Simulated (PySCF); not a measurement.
# Vertical excitation energies

Species: [W(vinyl)(CO)5]-, C7H3O5W (charge -1 and singlet state).
Geometry (PBE0-D3(BJ)/def2-SVP, Å), atoms numbered from 1 in this order:
```xyz
16
C7H3O5W angstrom
W     -0.147    0.154   -0.693
C     -0.104    0.116    1.589
C      0.610   -0.664    2.419
H     -0.758    0.834    2.117
H      1.307   -1.430    2.050
H      0.543   -0.587    3.516
C     -0.162    0.168   -2.710
O     -0.164    0.168   -3.873
C      1.904    0.177   -0.588
O      3.052    0.183   -0.490
C     -2.193    0.124   -0.589
O     -3.345    0.108   -0.513
C     -0.173    2.200   -0.587
O     -0.192    3.352   -0.507
C     -0.118   -1.895   -0.587
O     -0.094   -3.043   -0.488
```

Level of theory: PySCF 2.14.0, density-fitted response routines, TDDFT PBE0/def2-SVPD, vertical, gas phase, core orbitals frozen in the response, def2 core potentials past Kr. Spin–orbit coupling is left out. The geometry's basis has no diffuse functions, a weakness for an anion.

Predict the UV-vis stick spectrum at this level.

```
state  λ (nm)  E (eV)       f  |μ| (D)  main configurations (H = HOMO, L = LUMO)
   S1   402.5    3.08  0.0000     0.03                H→L+2 (73%), H-1→L+1 (25%)
   S2   396.0    3.13  0.0023     0.44                H→L+1 (73%), H-1→L+2 (21%)
   S3   388.9    3.19  0.0077     0.80                   H→L (88%), H-2→L+1 (9%)
   S4   375.8    3.30  0.0005     0.20                H-1→L+1 (71%), H→L+2 (23%)
   S5   372.5    3.33  0.0076     0.78                H-1→L (81%), H-2→L+2 (12%)
   S6   371.7    3.34  0.0058     0.68                H-1→L+2 (74%), H→L+1 (18%)
   S7   337.3    3.68  0.0006     0.20                H→L+3 (74%), H-2→L+2 (24%)
   S8   333.3    3.72  0.0001     0.09                               H-2→L (96%)
   S9   329.2    3.77  0.0000     0.01              H-1→L+3 (67%), H-2→L+1 (32%)
```

Triplets (Tamm–Dancoff): T1 2.80 eV, H→L (88%), H-1→L+3 (10%); T2 2.87 eV, H-1→L (80%), H→L+3 (15%); T3 2.92 eV, H→L+1 (63%), H-1→L+2 (25%); T4 2.95 eV, H→L+2 (60%), H-1→L+1 (34%).

The lowest singlet lies at 3.08 eV (402 nm, visible) and is dark (f under 0.0005); its leading configuration is HOMO→LUMO+2 (73%). The strongest level in the table is S5/S6 at 3.33 eV (373 nm, f = 0.013 summed). S5/S6 lie within about 0.01 eV of each other. For S1 the Löwdin share of tungsten is 37% in HOMO and at most 11% in LUMO+2; for S5 the Löwdin share of tungsten is 46% in HOMO-1 and at most 12% in LUMO. The listed states span 0.69 eV, and the widest gap between neighbours is 0.34 eV (S6 to S7). Weighted by f, the mean energy of these states is 3.28 eV. 3 computed singlets (S1 to S3) lie in the visible range (380 to 750 nm), the largest f among them at 389 nm, f = 0.0077; light of that wavelength is violet, and its complementary colour is yellow-green; a Tamm–Dancoff triplet lies at 443 nm, without intensity as long as spin–orbit coupling is left out. No detachment energy is given for this anion; states above it aren't bound, and a finite basis only mimics them. Orbitals of the list HOMO-3 to LUMO+2 that lie within 0.01 eV of each other are written together with a slash and their weights summed (≥ marks a lower bound); for degenerate orbitals outside that list single weights are arbitrary. Only the lowest 10 singlets were computed, as vertical energies without vibronic structure. The highest level found (4.19 eV, f 0.0001 so far) is left out, since the window may have cut off a degenerate partner.

Time and hardware: the TDDFT PBE0/def2-SVPD run behind this (16 atoms in its input) took 2.7 min of wall time on one thread of Arm Neoverse V1, with a peak memory of 1.5 GiB. The host was shared with other jobs, which can slow a run.
